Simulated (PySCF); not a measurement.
# Structure from 2D NMR

Compound of formula C5H11NO3Si. Correlations simulated from computed shifts and the bond graph:

HSQC (one-bond C–H):
```csv
δH,δC
4.38,66.9
4.22,66.9
2.17,36.1
1.89,24.8
1.26,36.1
```

COSY cross peaks (H two or three bonds apart, from the bond graph; peaks can be absent where the dihedral angle is near 90°):
```csv
δH,δH
4.38,4.22
4.38,2.17
4.38,1.26
4.22,2.17
4.22,1.26
2.17,1.26
```

HMBC (two and three bonds, from the bond graph):
```csv
δH,δC
5.18,"177.2, 66.9"
4.38,"66.9, 36.1"
4.22,"66.9, 36.1"
2.17,66.9
1.89,177.2
1.26,66.9
```

Carbons without hydrogens: δ 177.2.

No solvent, no relativistic terms, equivalent nuclei averaged, one computed conformer. σ from GIAO-PBE0/pcSseg-1; geometry: GFN2-xTB; PySCF 2.14.0 with density-fitted response routines.

References, each an isolated molecule treated in the same way: ¹H, ¹³C against TMS.

Exchangeable hydrogens are left out of these lists.

Task: Which molecule is this?

Result: `C1CCO[SiH](NC(C)=O)O1`.

Numbering as in the mapped SMILES `[CH3:1][C:2](=[O:3])[NH:4][SiH:5]1[O:6][CH2:7][CH2:8][CH2:9][O:10]1` (H(Xn): hydrogen on atom n). Ha(C7), Ha(C8), Ha(C9) are cis to N4 on the ring; Hb(C7), Hb(C8), Hb(C9) are trans to N4 on the ring.

- δC 177.2 is C2, an amide carbonyl carbon.
- δC 66.9 is C7/C9, an sp3 CH2 bonded to O (δH 4.22, 4.38).
- δC 36.1 is C8, an sp3 CH2 in a ring (δH 1.26, 2.17).
- δC 24.8 is C1, a methyl carbon α to a carbonyl (δH 1.89).
- HMBC from δH 5.18 reaches the proton-free carbon C2.
- HMBC from δH 1.89 reaches the proton-free carbon C2.
- COSY links 4.38–4.22, 4.38–2.17, 4.38–1.26, 4.22–2.17, 4.22–1.26, 2.17–1.26.

This is the structure that produced the data.

OH and NH positions are those of a molecule without intermolecular hydrogen bonds; in solution they move with solvent, concentration and temperature, and exchange usually removes their couplings. Shifts are as computed. Against solution values, carbons near 30 ppm lie about +3 ppm off and those near 130 ppm about +5 ppm. Of 1211 compounds with measured shifts, 218 miss one by over three times the rms of a fit or turn the order of signals round; such compounds aren't used in these exercises. Hydrogen bonding in solution deshields acid and N–H amide carbonyl carbons by as much as 10 ppm beyond these values.

Time and hardware: the PBE0/pcSseg-1 NMR shielding run behind this (21 atoms in its input) needed 1.9 min of wall time on one thread of Arm Neoverse N1, with a peak memory of 1.1 GiB. The host was shared with other jobs.
